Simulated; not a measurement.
Calculated with an electronic-structure code (gas phase, PBE0-D4/def2-TZVP geometries, no zero-point term in ΔE). CBS: MP2 limit from def2 TZ/QZ plus the TZ coupled-cluster correction, frozen cores. Functionals use def2-TZVPP. B3LYP here is the variant with VWN-RPA as its local correlation; programs differ in this. Each species was taken in one conformer, which may not be the lowest.

`[SiH3][AlH][Cl]` + `CC(C)CCCl` → `[SiH3][AlH][CH2]CCl` + `CC(C)Cl`  (formal exchange of groups at the Al–Cl bond)

```
             level  ΔE (kcal/mol)  difference from CCSD(T)/CBS
            PBE-D4           41.7                         -3.8
           PBE0-D4           43.9                         -1.6
          B3LYP-D4           43.8                         -1.7
           ωB97M-V           44.9                         -0.6
               PBE           41.2                         -4.3
              PBE0           43.4                         -2.1
   CCSD/def2-TZVPP           46.3                          0.8
     HF/def2-QZVPP           47.3                          1.8
    MP2/def2-QZVPP           46.5                          1.0
SCS-MP2/def2-QZVPP           45.9                          0.4
       CCSD(T)/CBS           45.5                            0
```

Largest T1 diagnostic among the species: 0.011.

The D4 term adds +0.8 kcal/mol with B3LYP and +0.5 kcal/mol with PBE0; it sums over pairs of atoms, weighted by their polarisabilities, and B3LYP, whose exchange is more repulsive, gets the larger term. From PBE to PBE0 (25 % exact exchange), in def2-TZVPP and without D4, ΔE moves by +2.2 kcal/mol. In def2-TZVPP, CCSD(T) changes the Hartree–Fock value by −1.7 kcal/mol (the triples alone add −0.6 kcal/mol) and MP2 changes it by −0.7 kcal/mol.

CCSD(T)/CBS has its own doubt, a few kJ/mol and more with outer-core shells, so smaller differences from it don't rank the levels.

Wall-clock times of runs on species here (7 to 17 atoms): PBE-D4/def2-TZVPP single point (4 runs), 2.6 to 20 s each on 2 to 4 threads, plus one NVIDIA H100 GPU for one of the runs; PBE0-D4/def2-TZVP vibrational analysis (2 runs), 1.9 to 3.4 min each on 2 threads. They ran on AMD EPYC 7R13 or Arm Neoverse V1 (where recorded). Some hosts and some GPUs were shared with other jobs. The program was a development build.
